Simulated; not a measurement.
# Molecular dynamics of H₅NOSeSi

input.yaml

```yaml
crystal:
  periodic: [false, false, false]
  atoms:
    - { symbol: "N", position_ang: [-0.538118, 1.220162, 0.267372] }
    - { symbol: Si, position_ang: [0.385415, -0.110606, -0.727853] }
    - { symbol: O, position_ang: [1.566101, -0.430581, 0.454704] }
    - { symbol: Se, position_ang: [-1.078, -1.932866, -0.946671] }
    - { symbol: H, position_ang: [-0.112526, 1.642385, 1.105799] }
    - { symbol: H, position_ang: [-1.565595, 1.250218, 0.280564] }
    - { symbol: H, position_ang: [0.026819, 1.455174, -1.034773] }
    - { symbol: H, position_ang: [2.353788, -0.87042, 0.085362] }
    - { symbol: H, position_ang: [-0.949285, -2.269668, 0.498295] }
basis:
  gaussian: { orbitals: def2-SVP }
hamiltonian:
  xc: pbe
md:
  timestep: 0.5
  n_steps: 200
  ensemble: nve
  temperature: 300.0
  initial_velocities: maxwell_boltzmann
  seed: 8018
```

Command:

```bash
$ dft run input.yaml --threads 2 --pin off --max-ram 3072MiB --backend cpu --events-out ev --progress --plain --runs-dir out
```

It starts at the highest image of a converged band. Of that band: Neighbouring images differ by up to 1.5 eV, so the band resolves the path poorly. A vibrational analysis at the climbing image gives one clearly imaginary mode, 1324i cm⁻¹: a first-order saddle point.

Output, in part (one step line in 7, the closing report, with atoms numbered from 0):

```
md step     0: t =     0.00 fs  T =   300.0 K  F+E_penalty+E_count = -76814.59717404 eV  E_kin = 0.271446 eV  conserved = -76814.32572804 eV  (28 SCF iters)
md step     7: t =     3.50 fs  T =   204.1 K  F+E_penalty+E_count = -76814.50958809 eV  E_kin = 0.184647 eV  conserved = -76814.32494079 eV  (31 SCF iters)
md step    14: t =     7.00 fs  T =   279.4 K  F+E_penalty+E_count = -76814.57711788 eV  E_kin = 0.252839 eV  conserved = -76814.32427898 eV  (31 SCF iters)
md step    21: t =    10.50 fs  T =   788.8 K  F+E_penalty+E_count = -76815.04253788 eV  E_kin = 0.713745 eV  conserved = -76814.32879245 eV  (30 SCF iters)
md step    28: t =    14.00 fs  T =  1102.1 K  F+E_penalty+E_count = -76815.32995738 eV  E_kin = 0.997215 eV  conserved = -76814.33274264 eV  (29 SCF iters)
md step    35: t =    17.50 fs  T =   822.3 K  F+E_penalty+E_count = -76815.06786398 eV  E_kin = 0.744063 eV  conserved = -76814.32380107 eV  (30 SCF iters)
md step    42: t =    21.00 fs  T =  1472.0 K  F+E_penalty+E_count = -76815.66172081 eV  E_kin = 1.331886 eV  conserved = -76814.32983527 eV  (29 SCF iters)
md step    49: t =    24.50 fs  T =  1286.7 K  F+E_penalty+E_count = -76815.49183019 eV  E_kin = 1.164194 eV  conserved = -76814.32763605 eV  (29 SCF iters)
md step    56: t =    28.00 fs  T =  1038.9 K  F+E_penalty+E_count = -76815.26379982 eV  E_kin = 0.940037 eV  conserved = -76814.32376311 eV  (32 SCF iters)
md step    63: t =    31.50 fs  T =  1411.3 K  F+E_penalty+E_count = -76815.60844824 eV  E_kin = 1.276988 eV  conserved = -76814.33146031 eV  (30 SCF iters)
md step    70: t =    35.00 fs  T =  1244.7 K  F+E_penalty+E_count = -76815.46014800 eV  E_kin = 1.126257 eV  conserved = -76814.33389058 eV  (29 SCF iters)
md step    77: t =    38.50 fs  T =   794.0 K  F+E_penalty+E_count = -76815.04178335 eV  E_kin = 0.718458 eV  conserved = -76814.32332490 eV  (33 SCF iters)
md step    84: t =    42.00 fs  T =  1226.7 K  F+E_penalty+E_count = -76815.44459693 eV  E_kin = 1.109940 eV  conserved = -76814.33465659 eV  (31 SCF iters)
md step    91: t =    45.50 fs  T =  1218.5 K  F+E_penalty+E_count = -76815.43688225 eV  E_kin = 1.102556 eV  conserved = -76814.33432665 eV  (30 SCF iters)
md step    98: t =    49.00 fs  T =   844.7 K  F+E_penalty+E_count = -76815.08844488 eV  E_kin = 0.764289 eV  conserved = -76814.32415624 eV  (32 SCF iters)
md step   105: t =    52.50 fs  T =  1164.3 K  F+E_penalty+E_count = -76815.38753205 eV  E_kin = 1.053498 eV  conserved = -76814.33403399 eV  (31 SCF iters)
md step   112: t =    56.00 fs  T =  1041.0 K  F+E_penalty+E_count = -76815.27213598 eV  E_kin = 0.941914 eV  conserved = -76814.33022227 eV  (30 SCF iters)
md step   119: t =    59.50 fs  T =   610.1 K  F+E_penalty+E_count = -76814.87582701 eV  E_kin = 0.552074 eV  conserved = -76814.32375259 eV  (31 SCF iters)
md step   126: t =    63.00 fs  T =   905.7 K  F+E_penalty+E_count = -76815.15207602 eV  E_kin = 0.819506 eV  conserved = -76814.33257000 eV  (32 SCF iters)
md step   133: t =    66.50 fs  T =   878.5 K  F+E_penalty+E_count = -76815.12533741 eV  E_kin = 0.794887 eV  conserved = -76814.33045089 eV  (30 SCF iters)
md step   140: t =    70.00 fs  T =   437.5 K  F+E_penalty+E_count = -76814.71883075 eV  E_kin = 0.395856 eV  conserved = -76814.32297524 eV  (31 SCF iters)
md step   147: t =    73.50 fs  T =   682.1 K  F+E_penalty+E_count = -76814.94587211 eV  E_kin = 0.617200 eV  conserved = -76814.32867164 eV  (32 SCF iters)
md step   154: t =    77.00 fs  T =   861.3 K  F+E_penalty+E_count = -76815.11000559 eV  E_kin = 0.779299 eV  conserved = -76814.33070632 eV  (30 SCF iters)
md step   161: t =    80.50 fs  T =   678.6 K  F+E_penalty+E_count = -76814.93812170 eV  E_kin = 0.614012 eV  conserved = -76814.32410964 eV  (32 SCF iters)
md step   168: t =    84.00 fs  T =   909.0 K  F+E_penalty+E_count = -76815.14899880 eV  E_kin = 0.822525 eV  conserved = -76814.32647400 eV  (32 SCF iters)
md step   175: t =    87.50 fs  T =  1062.7 K  F+E_penalty+E_count = -76815.29189876 eV  E_kin = 0.961519 eV  conserved = -76814.33037977 eV  (30 SCF iters)
md step   182: t =    91.00 fs  T =   793.9 K  F+E_penalty+E_count = -76815.04291392 eV  E_kin = 0.718344 eV  conserved = -76814.32456970 eV  (31 SCF iters)
md step   189: t =    94.50 fs  T =   859.1 K  F+E_penalty+E_count = -76815.10334849 eV  E_kin = 0.777293 eV  conserved = -76814.32605538 eV  (30 SCF iters)
md step   196: t =    98.00 fs  T =  1018.3 K  F+E_penalty+E_count = -76815.25185939 eV  E_kin = 0.921341 eV  conserved = -76814.33051790 eV  (30 SCF iters)
md step   200: t =   100.00 fs  T =   609.2 K  F+E_penalty+E_count = -76814.87447214 eV  E_kin = 0.551206 eV  conserved = -76814.32326610 eV  (31 SCF iters)
Total energy: -76814.87450783 eV, -2822.8945711706 hartree
Atom 0 at    -0.875131     1.619049     0.709692 Å, force    -1.971044     0.205129     1.169103 eV/Å
Atom 1 at     0.644434    -0.474443    -1.164815 Å, force     0.941067     1.218269    -0.292155 eV/Å
Atom 2 at     1.320805    -0.613508     0.367984 Å, force    -0.146674    -0.479469     0.435282 eV/Å
Atom 3 at    -1.028863    -1.862435    -0.889148 Å, force    -1.901920    -1.209511    -0.260907 eV/Å
Atom 4 at    -0.681284     1.418202     1.801632 Å, force    -0.560348     0.929700    -2.828130 eV/Å
Atom 5 at    -1.827212     1.048587     0.518139 Å, force     2.308346     1.747666     0.474783 eV/Å
Atom 6 at    -1.080936     2.713433     0.525328 Å, force     0.281169    -2.968881     0.912875 eV/Å
Atom 7 at     2.098611    -0.055489     0.410738 Å, force     0.758489     0.559896     0.220144 eV/Å
Atom 8 at    -1.245927    -1.937060     0.577507 Å, force     0.290914    -0.002799     0.169005 eV/Å
Dipole moment:    -0.056962     0.503306     0.495082 e Å
```

All steps were run. The conserved energy stayed within 1.1 meV per atom of its start (net change 0.27 meV per atom), so the integration is sound. The system heated up, since it started high on the potential surface and ran downhill. A run of 0.1 ps of so small a system gives no equilibrium averages. The orbitals stay closed-shell, which can raise the energy where a bond breaks towards radicals; this wasn't checked here.

The step under study would form N1–H7 and break Si2–H7. These pairs go: N1–H7 1.44 → 1.13 Å, Si2–H7 1.64 → 4.00 Å. In the last frame they stand as after the step (other bonds may differ from the relaxed reactants and products). Also parted: N1–Si2 1.90 → 3.19 Å. It ends as H2OSeSi + H3N. Pairs count as bonded within 1.25 times the sum of covalent radii (0.12 Å more for H–H).

Last frame:

```xyz
9
Properties=species:S:1:pos:R:3
N -0.875 1.619 0.710
Si 0.644 -0.474 -1.165
O 1.321 -0.614 0.368
Se -1.029 -1.862 -0.889
H -0.681 1.418 1.802
H -1.827 1.049 0.518
H -1.081 2.713 0.525
H 2.099 -0.056 0.411
H -1.246 -1.937 0.578
```

Run time: 5.5 min on 2 threads of Arm Neoverse V1, on a shared host, peak memory 0.15 GiB.
